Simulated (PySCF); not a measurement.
Geometry (Å), X unknown:
| atom | x | y | z |
| --- | --- | --- | --- |
| X1 | 0.01 | 0.00 | 0.00 |
| N2 | 2.12 | 0.40 | -0.03 |
| H3 | 2.87 | -0.29 | -0.02 |
| H4 | 2.59 | 1.31 | -0.05 |
| N5 | -1.40 | 1.62 | -0.01 |
| H6 | -2.42 | 1.56 | 0.01 |
| H7 | -1.19 | 2.61 | -0.04 |
| N8 | -0.68 | -2.04 | 0.04 |
| H9 | -0.13 | -2.89 | 0.05 |
| H10 | -1.66 | -2.35 | 0.06 |

Total charge 0, multiplicity 1, PBE0-D3(BJ)/def2-SVP geometry.

GIAO shieldings of the other atoms, PBE0, x2c-TZVPall-2c with free s on X and pcSseg-1 elsewhere, two-component X2C with screened spin–orbit coupling, gas phase (PySCF).

| atoms | spin-free (ppm) | with spin–orbit (ppm) |
| --- | --- | --- |
| N2/N5/N8 | 151.0 | 141.0 |
| H3/H4/H6/H7/H9/H10 | 28.62 | 28.60 |

The difference holds spin–orbit coupling.

**Question.** What is X, and roughly what is its own shielding with spin–orbit coupling?

**Answer.** X is yttrium (Y); σ = 2159 ppm at X1. The compound is Y(NH2)3 (SMILES [NH2][Y]([NH2])[NH2]).

Of two timed runs behind this (inputs of 10 atoms), the shorter took 24 s of wall time and the longer 81 s, on one thread of Arm Neoverse V1. The hosts were shared with other jobs, which can slow a run.
